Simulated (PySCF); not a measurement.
Geometry (Å), atoms numbered from 1 in this order:
```xyz
29

Ru   -0.3065    0.2025    0.3296
C    -1.2379   -0.5323    2.1666
C    -1.2516    0.9003    2.1451
C     0.1168    1.3316    2.1466
C     0.9541    0.1786    2.1826
C     0.1163   -0.9731    2.1948
H    -2.1177   -1.1745    2.1710
H    -2.1319    1.5390    2.1730
H     0.4565    2.3666    2.1403
H     2.0432    0.1792    2.1960
H     0.4511   -2.0093    2.2170
C    -1.7848   -0.4729   -1.0593
C    -0.5556   -1.1714   -1.2938
C    -0.4848   -2.6699   -1.1742
C     0.6630   -0.4516   -1.5011
C     0.8492    0.9536   -1.3083
C     2.2563    1.4758   -1.2008
C    -0.2735    1.8128   -1.0750
H    -2.6028   -1.0972   -0.6805
H    -0.7278   -3.1409   -2.1415
H     0.5124   -3.0166   -0.8655
H    -1.2203   -3.0329   -0.4418
H     1.5747   -1.0549   -1.5653
H     2.5859    1.8857   -2.1703
H     2.9689    0.6940   -0.8994
H     2.3080    2.2936   -0.4674
H    -0.0181    2.8132   -0.7059
H    -2.1296    0.3108   -1.7350
H    -1.1328    1.8180   -1.7468
```

Geometry: PBE0-D3(BJ)/def2-SVP; GIAO absolute shieldings from PySCF, gas phase, scalar relativity only through the core potential, averaged over equivalent atoms.

At wB97X-D/pcSseg-1 (def2-TZVP on Ru) (324 basis functions):
| atoms | σ (ppm) |
| --- | --- |
| C15 | 85.3 |
| C13/C16 | 88.7 |
| C2/C3/C4/C5/C6 | 101.7 |
| C12/C18 | 137.2 |
| C14/C17 | 154.6 |
| H23 | 26.63 |
| H7/H8/H9/H10/H11 | 27.09 |
| H20/H21/H22/H24/H25/H26 | 29.65 |
| H19/H27/H28/H29 | 30.45 |

Q: Predict the values at PBE0/pcSseg-1 (def2-TZVP on Ru) on the same geometry.

A: 
| atoms | σ at PBE0/pcSseg-1 (def2-TZVP on Ru) | change |
| --- | --- | --- |
| C15 | 85.0 | -0.3 |
| C13/C16 | 89.1 | +0.4 |
| C2/C3/C4/C5/C6 | 101.6 | -0.1 |
| C12/C18 | 135.2 | -2.0 |
| C14/C17 | 154.5 | -0.1 |
| H23 | 26.48 | -0.15 |
| H7/H8/H9/H10/H11 | 26.96 | -0.13 |
| H20/H21/H22/H24/H25/H26 | 29.51 | -0.14 |
| H19/H27/H28/H29 | 30.22 | -0.23 |

The largest change is at C12/C18 (carbon bonded to C, Ru, 2 H). Cost: 324 basis functions. The order of the carbon signals is the same at both levels.

Ru is described by an effective core potential, so it has no shielding of its own here; spin–orbit effects on the atoms bonded to it, which can be large, are absent, and the values of these neighbours are rough. The averaged H atoms aren't alike in the static structure (σ from 29 to 32 ppm); the average presumes fast exchange among these sites.

Wall times with 29 atoms in the input: PBE0/pcSseg-1 Ru:def2-TZVP NMR shielding, 90 s; wB97X-D/pcSseg-1 Ru:def2-TZVP NMR shielding, 93 s. They ran on 2 threads of Intel Xeon Platinum 8581C. Each time covers all that its run computed. The hosts were shared with other jobs.
